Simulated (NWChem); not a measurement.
```csv
,SMILES,formula,geometry optimised at
A,C=[CH][Al]([NH2])[NH2],C2H7AlN2,PBE0/def2-SVP
B,[OH][Zr]([OH])([Cl])[Cl],ZrH2O2Cl2,PBE0/def2-SVP
C,S[Si](S)(Cl)Cl,SiH2S2Cl2,B3LYP/6-31G* (spherical d)
D,[Hf]([NH2])([F])([NH2])[F],HfN2H4F2,PBE0/def2-SVP
```

Question: Rank by dipole moment, lowest first, as NWChem gives it at LC-wPBE (HJS exchange hole, range parameter 0.4 per bohr)/def2-SVP; def2 core potentials past Kr. Flexible species stand in one conformer each, which need not be the lowest.

Answer: A (0.84 D), C (1.96 D), D (2.59 D), B (4.32 D)
